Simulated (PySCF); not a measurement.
**How methods differ on the excitation energy of At**

At [Xe] 4f14 5d10 6s2 6p5 (2P) → At [Xe] 4f14 5d10 6s2 6p4 6d1 (high-spin determinant), as a difference of total energies. Computed with PySCF 2.14 in aug-cc-pwCVDZ-PP with ECP60MDF, with a scalar-relativistic core potential. Correlated levels: valence and next inner shell: nothing frozen outside the core potential. The calculations carry no spin-orbit coupling.

```csv
method,excitation energy (cm⁻¹)
UHF,68288
MP2 (valence and next inner shell),75028
SCS-MP2 (valence and next inner shell),74403
CCSD (valence and next inner shell),73145
CCSD(T) (valence and next inner shell),72915
```

Spin-orbit coupling is strong in these open shells (close to jj coupling). The scalar numbers leave it out and a first-order estimate fails, so it can dominate the gap to the real levels.

The promoted electron is Rydberg-like, and one or two diffuse shells describe it only roughly, which tends to raise the upper state.

One determinant can mix LS terms or lose the atom's symmetry, so its energy needn't be that of a pure term.
